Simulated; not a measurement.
H3AlNO, SMILES `[NH2][Al-][OH]` (charge -1, multiplicity 3).

Z-matrix (Å, degrees):
```
Al
O 1 1.7719
H 2 0.9572 1 109.89
N 1 1.8559 2 120.12 3 99.93
H 4 1.0107 1 116.21 2 124.84
H 4 1.0108 5 108.05 1 -133.59
```
Charge -1, spin multiplicity 3.

Give the CASSCF energy and the corrected energy for the program with frozen-core SC-NEVPT2@CASSCF(2e,2o)/aug-cc-pVTZ // PBE0-D3(BJ)/def2-TZVPD.


A triplet in (2e,2o) is a single configuration with both active orbitals singly occupied, so CASSCF equals ROHF here. The CASSCF energy is -373.0774 Ha and the corrected energy is -373.6208 Ha.
